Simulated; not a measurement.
Reading a saddle point

A first-order saddle point of CH7FOSi, closed shell, PBE0-D4/def2-TZVP, with one imaginary mode of 1039i cm⁻¹:

Si1  (0.696, 0.163, 0.832)
H2  (1.953, -0.985, 0.798)
O3  (-0.877, -0.068, 0.504)
C4  (-1.548, 0.134, -0.722)
H5  (1.312, 1.484, 0.599)
H6  (0.668, -0.099, 2.295)
H7  (1.815, -0.854, -0.159)
F8  (1.188, -0.338, -1.029)
H9  (-1.159, -0.528, -1.497)
H10  (-2.605, -0.078, -0.558)
H11  (-1.445, 1.169, -1.063)
(Å)

Program: an electronic-structure code. Basis: def2-TZVPP and def2-QZVPP. Cores are frozen in the correlated methods. Extrapolation: Hartree–Fock as exp(−7.88 √X), correlation as X^−2.97.

**Question.** Which contacts change along the imaginary mode, and what lies on either side? (Judge from chemistry; the calculation decides.)

**Answer.** The calculation gives: The step is CH₆OSi ([CH3][O][SiH3]) + HF → CH₅FOSi ([CH3][O][SiH2][F]) + H₂, with the molecules in contact on both sides. Shortening one way: Si1–F8, H2–H7; lengthening the same way: Si1–H2, H7–F8.
```json
{"pair": "Si1–F8", "one side (Å)": "3.60", "saddle (Å)": "1.99", "other side (Å)": "1.60"}
{"pair": "H2–H7", "one side (Å)": "1.67", "saddle (Å)": "0.98", "other side (Å)": "0.75"}
{"pair": "Si1–H2", "one side (Å)": "1.50", "saddle (Å)": "1.70", "other side (Å)": "4.34"}
{"pair": "H7–F8", "one side (Å)": "0.93", "saddle (Å)": "1.19", "other side (Å)": "2.64"}
```

**Question.** Which side is lower, and how far does the saddle lie above each? (Judge from chemistry; the value comes from the calculation.)

**Answer.** By the calculation: The side with Si1–F8, H2–H7 short is lower by 30.73 kcal/mol; the saddle lies 61.50 kcal/mol above it and 30.77 kcal/mol above the other (CCSD(T) at an estimated basis limit (MP2 extrapolated from triple and quadruple zeta, plus CCSD(T) − MP2 in triple zeta); electronic energies).

The T1 diagnostic stays at or below 0.013.

Labels in which every atom is bracketed show which atoms are joined, not bond orders.

For scale, one of the runs: CCSD(T)/def2-TZVPP, 233 basis functions, launched by `dft run in.yaml --threads 4 --pin off --events-out ev --progress --plain --max-ram 9574MiB`. Time: 88 s of wall clock on 4 CPU threads of an Arm Neoverse V1; the host was shared. Peak host memory: 4.2 GiB.
